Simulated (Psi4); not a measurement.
F6Ga2, singlet, at a GFN2-xTB geometry (such geometries of metal compounds can be far from the true shape).

Input for Psi4:
```
memory 2 GB

molecule mol {
0 1
  Ga    1.493441   -0.012193    0.004877
  Ga   -1.493441    0.012193   -0.004877
  F     0.009976    1.223662    0.004357
  F     2.246525   -0.023817    1.544930
  F     2.256656   -0.012949   -1.530225
  F    -0.009976   -1.223662   -0.004357
  F    -2.256656    0.012949    1.530225
  F    -2.246525    0.023817   -1.544930
}

set basis 3-21g
set reference rks

energy('scan')
print_variables()
```

Q: What is the computed dipole moment (SCAN/3-21G run with Psi4)?

A: 0.00 D

Q: Estimate the total energy that SCAN/3-21G returns for this input.

A: -4427.2309 Eh

Q: What nuclear repulsion energy does SCAN/3-21G give?

A: 1161.3498 Eh

Q: What is the computed number of basis functions (SCAN/3-21G)?

A: 100
